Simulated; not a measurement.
CH$_{6}$AlB$_{2}$F. The species carries charge 0 and has multiplicity 1. The bonds changed during the relaxation, so this is another structure than the one it started from.

Cartesian coordinates in Å:
```
B 0.877 -0.878 -0.845
B -0.185 -0.753 0.251
C -1.242 -0.544 1.326
Al 0.731 1.221 -1.005
F 0.889 2.151 0.365
H 2.017 -0.526 -0.565
H 0.657 -1.296 -1.947
H -2.211 -0.303 0.875
H -1.366 -1.410 1.980
H -0.960 0.322 1.938
H 0.793 2.015 -2.372
```

Q: List the harmonic frequencies (cm⁻¹, unscaled) at PBE0-D4/def2-TZVP. (An estimate is asked.)

A: Computed: 69, 82, 107, 178, 216, 326, 385, 436, 489, 527, 638, 689, 770, 804, 857, 891, 1048, 1281, 1414, 1431, 1449, 1935, 2422, 2607, 3031, 3099, 3126.

Q: Is this a minimum?

A: Yes, all 27 modes are real.

Q: Give the ideal-gas thermochemistry at 298.15 K and 1 bar (rigid rotor, harmonic oscillator; point group C1, symmetry number 1).

A: Zero-point energy 181.3 kJ/mol; H(298) − E = 205.5 kJ/mol; entropy 367.2 J/(mol·K), of which translation 164.4, rotation 112.0, vibration 90.8; G(298) − E = 96.0 kJ/mol. Modes under 100 cm⁻¹ are hindered rotations or soft bends, so the harmonic entropy is rough.

Q: Rotational constants (cm⁻¹)?

A: 0.1811, 0.09216, 0.06707.

Wall-clock times of runs on this molecule (11 atoms): PBE0-D4/def2-TZVP relaxation, 42 s; PBE0-D4/def2-TZVP vibrational analysis, 2.3 min. They ran on 4 threads (processor not recorded). The program was a development build.
